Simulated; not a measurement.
The numbers below are computed, except where a source is named.
Q: The mean radii <r> (bohr) of the occupied orbitals of an atom or ion are listed with their occupations. Level of theory: scalar-relativistic Kohn-Sham, PBEsol, spin-unpolarised, spherical densities, point nucleus (a radial shooting solver on a logarithmic mesh with Libxc functionals).

orbital  occ.      <r>
1s          2  0.01157
2s          2  0.04857
2p          6  0.04692
3s          2   0.1258
3p          6   0.1329
3d         10   0.1216
4s          2   0.2698
4p          6   0.2960
4d         10   0.3057
4f         14   0.2946
5s          2   0.5445
5p          6   0.6212
5d         10   0.7161
6s          2    1.203
6p          6    1.565
5f         14    1.060
7s          2    3.741

Name the element and its charge.

A: Z = 102, nobelium, charge 0: No in [Rn] 5f14 7s2. The 1s radius gives Z: for a bare nucleus <r> = (2 gamma + 1)/(2Z) with gamma = sqrt(1 - (Z/c)^2), 0.01145 bohr for Z = 102, and screening makes it slightly larger (0.01157 here). The occupations add up to 102, and the charge is Z minus that.

Cost: the calculation behind this took 0.22 s (wall time) on one thread (processor not recorded).
